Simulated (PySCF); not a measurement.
## Ions at one geometry of [Hg(MeCN)]2+

PySCF 2.14.0, RKS PBE0, Hg def2-SVP with ECP60, N def2-SVP, C def2-SVP, H def2-SVP; non-relativistic Hamiltonian with scalar-relativistic core potentials where named; density fitting; no spin-orbit coupling; singlets restricted, open shells unrestricted. The geometry is relaxed for charge +2, singlet, vacuum:

```xyz
7

Hg    0.0000    0.0000   -0.4616
N     0.0000    0.0000    1.5404
C     0.0000    0.0000    2.7020
C    -0.0001    0.0000    4.1262
H    -1.0450    0.0000    4.4903
H     0.5224   -0.9050    4.4903
H     0.5224    0.9050    4.4903
```

Energies count from the relaxed state; an electron taken off or put on is at rest in vacuum. Charges and spins are Mulliken's.

| state | energy (eV) | spin squared | charge on Hg1 (e) | spin on Hg1 (e) | dipole about the centre of mass (D) |
| --- | --- | --- | --- | --- | --- |
| charge +2, singlet, vacuum | 0.00 | 0.00 | 1.51 | 0.00 | 7.58 |
| charge +3, doublet, vacuum | 22.81 | 0.77 | 1.73 | 0.00 | 19.96 |

Q: What does the state charge +1, doublet, vacuum give?

A: energy (eV) -14.25, spin squared 0.75, charge on Hg1 (e) 0.72, spin on Hg1 (e) 0.88, dipole about the centre of mass (D) 8.05.

With an electron taken off (doublet) the charges change, summed by element, by Hg +0.22 e, N +0.19 e, C +0.22 e, H +0.37 e. The vertical ionisation energy is 22.81 eV, against −ε(HOMO) = 20.45 eV of the relaxed state. The level lies 2.4 eV too high, as is usual for semilocal functionals and global hybrids, which keep a self-interaction error.

With an electron put on (doublet) the charges change, summed by element, by Hg -0.79 e, N +0.05 e, C -0.12 e, H -0.13 e. The vertical electron affinity is 14.25 eV, against −ε(LUMO) = 16.56 eV of the relaxed state.

Open shells may have lower solutions than those found.

Cost: 5 timed runs behind this (inputs of 7 atoms) took 2 to 33 s of wall time each (median 9.1 s), on 2 threads of Intel Xeon Platinum 8488C (Sapphire Rapids). The hosts were shared, so the times are rough.
